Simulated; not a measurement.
Values are calculated unless marked as measured or tabulated.
Es LXXXIX, 11 electrons, occupied as [Ne] 3s1.

Level of theory: Dirac Kohn-Sham, PBE, spin-unpolarised, spherical densities, finite nucleus; Fermi nuclear charge, rms radius 5.85 fm (estimated from 0.836 A^(1/3) + 0.57 fm) (a radial shooting solver on a logarithmic mesh with Libxc functionals).

Energy parts (hartree):
part                       energy
total                 -22177.5632
kinetic                30479.3511
electron-nucleus      -53754.4617
Hartree                 1314.3373
exchange-correlation    -216.7898

Orbitals (lengths in bohr, moments of r in powers of bohr; r(max) is where P^2 peaks; r(90%) holds 90 % of the orbital's charge):
[
 {"orbital": "1s1/2", "occ.": "2", "eigenvalue (hartree)": "-5445.922", "<r>": "0.01219", "r(90%)": "0.0228", "<r^2>": "0.0002111", "r(max)": "0.007063", "small-component weight": "1.52e-01"},
 {"orbital": "2s1/2", "occ.": "2", "eigenvalue (hartree)": "-1311.382", "<r>": "0.04969", "r(90%)": "0.0790", "<r^2>": "0.002995", "r(max)": "0.04296", "small-component weight": "3.71e-02"},
 {"orbital": "2p1/2", "occ.": "2", "eigenvalue (hartree)": "-1285.761", "<r>": "0.03968", "r(90%)": "0.0678", "<r^2>": "0.002014", "r(max)": "0.02987", "small-component weight": "3.72e-02"},
 {"orbital": "2p3/2", "occ.": "4", "eigenvalue (hartree)": "-1075.665", "<r>": "0.05052", "r(90%)": "0.0819", "<r^2>": "0.003102", "r(max)": "0.03957", "small-component weight": "3.07e-02"},
 {"orbital": "3s1/2", "occ.": "1", "eigenvalue (hartree)": "-536.8966", "<r>": "0.1221", "r(90%)": "0.180", "<r^2>": "0.01719", "r(max)": "0.1169", "small-component weight": "1.48e-02"},
 {"orbital": "3p1/2", "occ.": "0", "eigenvalue (hartree)": "-527.9868", "<r>": "0.1129", "r(90%)": "0.171", "<r^2>": "0.01499", "r(max)": "0.1069", "small-component weight": "1.48e-02"},
 {"orbital": "3p3/2", "occ.": "0", "eigenvalue (hartree)": "-469.1506", "<r>": "0.1290", "r(90%)": "0.192", "<r^2>": "0.01935", "r(max)": "0.1236", "small-component weight": "1.30e-02"},
 {"orbital": "3d3/2", "occ.": "0", "eigenvalue (hartree)": "-459.2448", "<r>": "0.1090", "r(90%)": "0.167", "<r^2>": "0.01374", "r(max)": "0.09252", "small-component weight": "1.27e-02"},
 {"orbital": "3d5/2", "occ.": "0", "eigenvalue (hartree)": "-446.7317", "<r>": "0.1137", "r(90%)": "0.172", "<r^2>": "0.01486", "r(max)": "0.09686", "small-component weight": "1.23e-02"},
 {"orbital": "4s1/2", "occ.": "0", "eigenvalue (hartree)": "-287.5085", "<r>": "0.2284", "r(90%)": "0.324", "<r^2>": "0.05917", "r(max)": "0.2324", "small-component weight": "7.89e-03"}
]

The highest occupied level is 3s1/2 at -14609.7 eV. Summed over all electrons, <r^2> = 0.04004 bohr^2, which gives a Langevin (diamagnetic) susceptibility term of -0.0317 x 10^-6 cm^3/mol. The density falls to 0.001 e/bohr^3 at r = 0.36 bohr. The electron density at the nucleus is 1.087e+07 e/bohr^3. For comparison, the ionisation energy in NIST's Atomic Spectra Database is 14700 eV (theoretical). In exact Kohn-Sham theory the highest level is minus the ionisation energy, but local and semilocal functionals leave it too shallow, through self-interaction and a potential that decays too fast; potentials with the right tail come closer.

Beside tabulated values, note that spin-unpolarised runs miss the spin-polarisation part of the exchange energy of open shells.

Run time: the calculation behind this took 0.07 s of wall time on one thread (processor not recorded).
